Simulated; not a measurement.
A nudged elastic band was laid between two geometries of CH7BN2SiSn (13 atoms, charge 0, multiplicity 1).

Level of theory: RKS BLYP-D4/def2-SVP.

```json
{
  "movable images": "7",
  "climbing image": "yes",
  "spring": "5.0 eV/Å²",
  "optimiser": "quadratic models (default)",
  "start path": "through a guess of the saddle point",
  "force threshold": "0.05 eV/Å",
  "iteration limit": "60",
  "end points": "relaxed"
}
```

First end point:

```xyz
13
Properties=species:S:1:pos:R:3
N -1.416 -1.137 -1.558
C -0.428 -0.962 -0.717
N 0.496 -1.954 -0.380
Sn 1.709 -0.875 1.018
B -0.041 0.333 0.101
Si -0.812 2.181 0.208
H -1.957 -0.261 -1.643
H 0.402 -2.879 -0.818
H 1.680 -1.678 2.564
H 3.359 -0.841 0.461
H -1.208 2.465 1.632
H 0.248 3.177 -0.179
H -2.012 2.395 -0.673
```

Last end point:

```xyz
13
Properties=species:S:1:pos:R:3
N -1.582 -0.742 -1.401
C -0.498 -0.803 -0.671
N 0.382 -1.854 -0.395
Sn 1.734 -0.837 0.939
B 0.013 0.471 0.107
Si -0.737 2.324 0.251
H -1.801 -1.665 -1.831
H 0.221 -2.784 -0.801
H 1.734 -1.645 2.482
H 3.351 -0.918 0.297
H -1.457 2.384 1.576
H 0.359 3.354 0.301
H -1.700 2.681 -0.839
```

Problem. Which bonds break or form, and what moves?

Solution. No bond is made or broken. The dihedral H7–N1–C2–N3 goes from -180 to 1°.

Problem. Give the energies along the band, and the barrier.

Solution. It converged. The highest image is number 5 of 0 to 8, 0.93 eV above the ends, which have the same energy within 2 meV. A vibrational analysis at the climbing image gives one clearly imaginary mode, 956i cm⁻¹: a first-order saddle point.

| image | path coordinate (Å) | energy (eV) | dihedral H7–N1–C2–N3 (°) |
| --- | --- | --- | --- |
| 0 | 0.00 | 0.00 | -180 |
| 1 | 0.43 | 0.00 | -177 |
| 2 | 0.86 | 0.01 | -175 |
| 3 | 1.29 | 0.06 | -169 |
| 4 | 1.71 | 0.41 | -143 |
| 5 | 2.14 | 0.93 | -85 |
| 6 | 2.70 | 0.18 | -4 |
| 7 | 3.27 | 0.01 | 4 |
| 8 | 3.83 | 0.00 | 1 |

Problem. What is the geometry of the highest image?

Solution. 
```xyz
13
Properties=species:S:1:pos:R:3:forces:R:3
N -1.672 -1.064 -0.879 -0.02 -0.02 0.01
C -0.418 -0.872 -0.638 0.01 0.03 0.02
N 0.637 -1.759 -0.647 0.01 0.00 0.00
Sn 1.726 -0.852 1.056 -0.02 0.00 0.00
B 0.008 0.425 0.167 0.01 -0.01 -0.02
Si -0.717 2.287 0.169 -0.01 0.02 0.00
H -2.329 -1.113 -1.648 0.01 0.00 -0.01
H 0.489 -2.690 -1.069 0.00 0.00 0.00
H 1.602 -2.064 2.306 0.00 0.00 0.00
H 3.413 -0.715 0.626 0.00 0.00 0.00
H -1.530 2.532 1.413 0.00 0.00 0.01
H 0.409 3.287 0.177 0.00 -0.01 0.00
H -1.596 2.561 -1.019 0.00 0.00 0.00
```

Problem. What are the harmonic wavenumbers there?

Solution. 956i, 67, 79, 108, 139, 222, 271, 287, 362, 432, 463, 472, 492, 537, 599, 616, 686, 708, 740, 867, 914, 916, 987, 1154, 1225, 1597, 1760, 1781, 2130, 2134, 2146, 3352, 3640 cm⁻¹.

Time of the run: 120 s on 2 threads of AMD EPYC 9R45 96-Core Processor (Zen 5) (shared host), peak memory 0.22 GiB.
